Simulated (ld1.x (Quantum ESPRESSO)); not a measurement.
**Before and after: TM semilocal potential for neptunium**

| Item | Value |
| --- | --- |
| Element | neptunium |
| Generator | ld1.x (Quantum ESPRESSO) 7.5 |
| Type | norm-conserving Troullier–Martins (semilocal form) |
| Functional | LDA (PZ) |
| Relativity | scalar-relativistic |
| Frozen core | [Xe] 4f14 5d10 |
| Valence charge | 15 |
| Reference configuration | 5f4 6s2 6p6 6d1 7s0 7p0 (charge +2) |
| Partial waves | 6s (bound): rc 1.55 bohr; 6d (bound): rc 3.40 bohr; 5f (bound): rc 1.00 bohr; 6p (bound): rc 2.15 bohr |
| Local potential | the p channel |
| Core correction | a·sin(br)/r model core, default radius (core density twice the valence density) |

Change: wave 5f (bound): rc 1.00 bohr becomes 5f (bound): rc 1.24 bohr.

Cutoffs: the cutoffs (Ry, on a coarse ladder) from which the occupation-weighted sum of valence levels, in a spherical-Bessel basis at the reference potential, stays within 10 and 1 mRy of its value at 400 Ry; they do not see the model core or the augmentation charge, which bear on the density cutoff. Errors are all-electron minus pseudo energies relative to the spin-unpolarised reference configuration.

Question: How do hardness, ghosts and transferability respond?

Answer: The potential gets softer (180 Ry and 230 Ry → 140 Ry and 160 Ry); the errors of the 8 common tests hardly move; neither file shows a bound ghost at the reference potential, the only one tested. A larger radius leaves more room for a smooth pseudo-wave, so fewer plane waves are needed. A semilocal file is local in each channel, so a ghost entry of none says nothing of the separable form that plane-wave codes build from it.

```csv
quantity,base,changed
"cutoff, loose",180 Ry,140 Ry
"cutoff, tight",230 Ry,160 Ry
loose cutoff by channel (10 mRy a level),"s 50 Ry, d 8 Ry, f 160 Ry, p 21 Ry","s 50 Ry, d 8 Ry, f 110 Ry, p 21 Ry"
bound ghosts,none,none
"tests counted (converged, no solver errors)",8 of 9,8 of 9
"error for 5f4 6s2 6p6 6d1 7s2 7p0, meV [ΔE -19.60 eV]",+161,+161
"error for 5f4 6s2 6p6 6d1 7s1 7p0, meV [ΔE -12.56 eV]",+103,+103
"error for 5f4 6s2 6p6 6d0 7s0 7p0, meV [ΔE 18.58 eV]",-14,-14
"error for 5f3 6s2 6p6 6d0 7s0 7p0, meV [ΔE 53.02 eV]",+68,+64
"error for 5f3 6s2 6p6 6d1 7s2 7p0, meV [ΔE -9.84 eV]",+315,+313
"error for 5f4 6s2 6p6 6d2 7s1 7p0, meV [ΔE -17.47 eV]",+78,+78
"error for 5f4 6s2 6p6 6d1 7s0 7p0 (spin-polarised), meV [ΔE -2.44 eV]",+216,+233
"error for 5f4 6s2 6p6 6d1 7s2 7p0 (spin-polarised), meV [ΔE -21.87 eV]",+359,+376
s: phases at 3.71 bohr within 0.05 rad from the reference energy up to (Ry; the scan ends near 5),n/a,n/a
p: phases at 3.71 bohr within 0.05 rad from the reference energy up to (Ry; the scan ends near 5),-0.8,-0.8
d: phases at 3.71 bohr within 0.05 rad from the reference energy up to (Ry; the scan ends near 5),0.4,0.4
f: phases at 3.71 bohr within 0.05 rad from the reference energy up to (Ry; the scan ends near 5),to the end of the scan,to the end of the scan
```

Base: Tests not counted: 5f4 6s2 6p6 6d1 7s0 7p1 (solver errors, printed error -2.0 eV). Changed file: Tests not counted: 5f4 6s2 6p6 6d1 7s0 7p1 (solver errors, printed error -2.0 eV).

The phases are scanned on a grid, which can step over a narrow ghost, so a range of agreement may be shorter than given.

Two timed runs behind this needed 2.9 s of wall time each, on one thread (processor not recorded).
